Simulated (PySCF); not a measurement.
**Structure from NMR data**

An unknown has the formula C5H8OSi. Its calculated NMR data are:

1H NMR (500 MHz, computed): δ 6.36 (d, 1H), 5.34 (s, 3H), 4.84 (d, 1H), 2.16 (s, 3H).

13C{1H} NMR (computed): δ 158.0 (CH), 98.7 (C), 93.5 (CH), 80.5 (C), 6.0 (CH3).

Fast rotation and ring inversion assumed for equivalent nuclei, one computed conformer, no solvent model, non-relativistic. σ from GIAO-PBE0/pcSseg-1; GFN2-xTB geometry; PySCF.

Referencing at the same level of theory: TMS for 1H (σ = 31.72 ppm) and 13C (σ = 186.93 ppm).

Question: Which candidate is it?
A. C=C1CC=CO[SiH2]1
B. C=CCC([SiH3])=C=O
C. CC#C/C=C\O[SiH3]
D. C=C1[SiH2]OC=C1C
E. C=C1CO[SiH2]C1=C

Answer: C. 

Rings plus π bonds: 3 (no ring in the answer). 5 carbon signals for 5 carbons: no two carbons are equivalent. Carbon types of the structure: 2 × C, 2 × CH, 1 × CH3, leaving 3 H on heteroatoms. δC 158.0: alkene carbon bearing oxygen; an sp2 carbon further deshielded by the attached heteroatom. δC 98.7, 80.5: alkyne carbon; sp carbons lie upfield of alkene carbons because the cylindrical π system leaves one tensor component strongly shielded. δC 93.5: β carbon of an enol-ether or enamine type C=C; the O or N lone pair pushes π density onto this β carbon and shields it. δH 6.36: hydrogen on an alkene carbon bearing oxygen; attached to an sp2 carbon and in the plane of the double bond. δH 4.84: hydrogen on a β carbon of an enol-ether or enamine type C=C; lone-pair donation from O or N shields it, upfield of ordinary alkene protons.

The others: C=C1CO[SiH2]C1=C would give 6 signals for carbon-bound and other non-exchanging H, not 4; C=C1[SiH2]OC=C1C would give 5 signals for carbon-bound and other non-exchanging H, not 4; C=C1CC=CO[SiH2]1 would give 6 signals for carbon-bound and other non-exchanging H, not 4; C=CCC([SiH3])=C=O would give 5 signals for carbon-bound and other non-exchanging H, not 4.

Shifts are as computed. Against solution values, carbons near 30 ppm lie about +3 ppm off and those near 130 ppm about +5 ppm (rms about the fit 2.1 ppm; single classes can miss by 10 ppm). Of 1328 compounds with measured shifts, 309 miss one by over three times the rms of a fit or turn the order of signals round; such compounds aren't used in these exercises. Signals without a measured value on file couldn't be tested in this way; 1H shifts scatter by 0.2 ppm about their fit, and single ones miss by 0.5 ppm. No couplings were computed; multiplicities are counted from neighbouring protons, with m where these are inequivalent, close in shift, in a saturated or five-membered ring or joined by F or P, and br s for small geminal =CH2 splittings.

Cost: 5 timed runs behind this (PBE0/pcSseg-1 NMR shielding; inputs of 15 atoms) took 17 to 51 s of wall time each (median 38 s), on one thread of various AMD EPYC, Arm Neoverse and Intel Xeon processors. The hosts were shared with other jobs.
